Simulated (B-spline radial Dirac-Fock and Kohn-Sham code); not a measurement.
**Form factor and incoherent scattering function of U⁺**

System: the U⁺ ion in the configuration [Rn] 5f2 7s2 7p1 (not the ground configuration).

These are calculated numbers from a radial finite-basis atomic code; the model is Dirac-Fock densities. f₀ is the Fourier transform of the spherical electron density, S the Waller-Hartree incoherent function, and s = sin θ/λ. The electron scattering factor follows from the Mott-Bethe formula f_e = 0.023934 Å⁻¹·(Z − f₀)/s².

```csv
s (Å⁻¹),f₀,S,f_e (Å)
0,91.000,0.000,–
0.05,89.285,2.036,25.992
0.1,85.395,5.611,15.809
0.15,81.057,8.857,11.640
0.2,76.800,11.840,9.095
0.25,72.637,14.650,7.415
0.3,68.627,17.336,6.216
0.35,64.871,19.891,5.300
0.4,61.422,22.255,4.574
0.45,58.278,24.409,3.986
0.5,55.400,26.402,3.504
0.6,50.278,30.133,2.774
0.7,45.813,33.653,2.256
0.8,41.898,36.938,1.874
0.9,38.469,39.971,1.582
1,35.455,42.740,1.353
1.1,32.779,45.227,1.171
1.2,30.370,47.439,1.024
1.4,26.176,51.201,0.804
1.6,22.690,54.416,0.648
1.8,19.883,57.320,0.533
2,17.714,60.002,0.444
2.5,14.341,65.873,0.297
3,12.294,70.477,0.212
3.5,10.495,73.873,0.159
4,8.822,76.406,0.124
5,6.375,80.019,0.082
6,5.134,82.530,0.058
```

f₀ starts at the number of electrons, 91, and has fallen to half at s ≈ 0.71 Å⁻¹. The sum of ⟨r²⟩ over the electrons is 101.0 bohr². For an ion f_e diverges as s goes to zero, because of the net charge.
